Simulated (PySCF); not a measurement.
# SMILES C#Cc1cccc2c1C=C2, C$_{10}$H$_{6}$

Geometry (Å), atoms numbered from 1 in this order:
```xyz
16

C     2.7991   -1.5111    1.1444
C     1.9195   -0.8331    0.6550
C     0.8955   -0.0250    0.0782
C     1.1603    1.3268   -0.3591
C     0.1827    2.1144   -0.9161
C    -1.1615    1.6473   -1.0993
C    -1.3998    0.3740   -0.6841
C    -0.3949   -0.4473   -0.1072
C    -1.4144   -1.5538    0.0363
C    -2.3775   -0.7758   -0.5132
H     3.5746   -2.1145    1.5781
H     2.1723    1.7165   -0.2355
H     0.4366    3.1297   -1.2299
H    -1.9219    2.2921   -1.5447
H    -1.3847   -2.5713    0.4262
H    -3.4340   -0.9227   -0.7403
```

Method used: quadratic response CAM-B3LYP/aug-cc-pVDZ first hyperpolarisability, Taylor convention, gas phase in PySCF. Geometry: PBE0-D3(BJ)/def2-SVP.

Problem. What is the first hyperpolarisability, and how does it disperse?

Solution. In 10⁻³⁰ esu, Taylor convention; the vector part is βᵢ = ⅓ Σⱼ (βᵢⱼⱼ + βⱼᵢⱼ + βⱼⱼᵢ); β∥ is 3/5 of the vector part along the dipole, the dipole points from − to +:
| process | λ (nm) | β vector norm | β∥ | β HRS | depolarisation ratio |
| --- | --- | --- | --- | --- | --- |
| static β(0;0,0) | ∞ | 0.67 | -0.01 | 0.29 | 4.41 |
| second harmonic β(−2ω;ω,ω) | 1907 | 0.72 | -0.04 | 0.31 | 4.69 |
| Pockels β(−ω;ω,0) | 1907 | 0.69 | -0.02 | – | – |
| second harmonic β(−2ω;ω,ω) | 1064 | 0.89 | -0.20 | 0.39 | 4.95 |
| Pockels β(−ω;ω,0) | 1064 | 0.72 | -0.04 | – | – |

Problem. Which lowest excitations, dipole and polarisabilities go with it?

Solution. S1 2.98 eV (f = 0.003); S2 4.17 eV (f = 0.004); S3 5.15 eV (f = 0.447); dipole 1.20 D; isotropic α 118.8 au static, 119.5 au at 1907 nm, 120.9 au at 1064 nm, 121.5 au at 953.5 nm, 128.4 au at 532 nm.

Time and hardware: the PySCF run behind this (16 atoms in its input) took 88 s of wall time on one thread of Arm Neoverse V1, with a peak memory of 1.2 GiB. The host was shared, so the time is rough.
